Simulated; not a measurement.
Coupled-cluster diagnostics for the cluster BaO₂⁻.

Geometry of the doublet (r2SCAN-D4/def2-TZVPD):

```
atom   x (Å)   y (Å)   z (Å)
 Ba1  -1.250   0.158  -0.663
  O2   0.692   0.665   0.382
  O3   0.558  -0.823   0.281
```

In the def2 sets Ba takes a core potential; there is no spin–orbit coupling. Correlated methods freeze 2 core orbitals; core or outer-core shells of Ba are correlated, in sets that lack core-valence functions. The structure holds 1 bond(s) between oxygen atoms. Another isomer (doublet) lies 0.13 eV lower at PBE0-D4/def2-TZVPD; other spin states weren't run for this one.

Question: Estimate the CCSD(T) correlation energy, the shares of MP2 and (T), T1 and the reference's ⟨S²⟩ for: charge -1, doublet, own geometry in def2-TZVPPD; and the rough time on 4 threads of Arm Neoverse V2 on a shared host.

Answer: 
```tsv
state	basis	correlation (eV)	MP2 share (%)	(T) share (%)	T1	⟨S²⟩ (pure)	wall time
charge -1, doublet, own geometry	def2-TZVPPD	-19.431	95.4	4.6	0.028	0.75 (0.75)	9.5 s
```
Customary marks for T1 are 0.02 (closed shells), 0.045 (open shells) and about 0.05 (3d metals). T1 exceeds 0.02 in 1 of 1 rows and 0.045 in 0; the higher it lies, the less the single-reference result can be trusted.
